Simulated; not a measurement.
Consider the redistribution: `[BH2][GaH][F]` + `C[SiH2][SiH2]F` → `[BH2][GaH][SiH2]C` + `F[SiH2]F`.

Program: an electronic-structure code. Geometries: PBE0-D4/def2-TZVP. ΔE: electronic, gas phase. CCSD(T)/CBS adds triple-zeta CCSD(T) − MP2 to the extrapolated MP2 energy (def2 sets, frozen cores). This one scheme is used for every species. For Ga outer-core shells are correlated without core-valence functions, which leaves a few kJ/mol of doubt a bond. Scalar relativity is left out up to krypton. Each species was taken in one conformer, which may not be the lowest.

```tsv
species	CCSD(T)/CBS(def2) energy (Eh)
`[BH2][GaH][F]`	-2050.32373
`C[SiH2][SiH2]F`	-720.27653
`[BH2][GaH][SiH2]C`	-2280.63723
`F[SiH2]F`	-489.99391
```

**Question.** Work out ΔE.

**Answer.** ΔE = (-2280.63723) + (-489.99391) − (-2050.32373) − (-720.27653) = -0.03088 Eh = -81.1 kJ/mol.

Largest T1 diagnostic among the species: 0.014.

Leaving LDA and LC-ωPBE aside and taking each functional with its dispersion term where it has one, the values, not all of them listed here, spread over 13.4 kJ/mol, from r2SCAN0-D4 to revPBE-D4. LDA lies −10.7 kJ/mol from PBE without D4. In def2-TZVPP, CCSD(T) changes the Hartree–Fock value by −5.6 kJ/mol (the triples alone add +0.3 kJ/mol) and MP2 changes it by −8.1 kJ/mol. From PBE to PBE0 (25 % exact exchange), in def2-TZVPP and without D4, ΔE moves by −4.0 kJ/mol.

Wall times of runs on species here (5 to 12 atoms): revPBE-D4/def2-TZVPP single point (4 runs), 0.45 to 1.6 s each; PBE0-D4/def2-TZVP vibrational analysis (4 runs), 4.1 s to 1.7 min each. They ran on 2 to 4 threads of various AMD EPYC, Arm Neoverse and Intel Xeon processors. The hosts were shared with other jobs. The program was a development build.
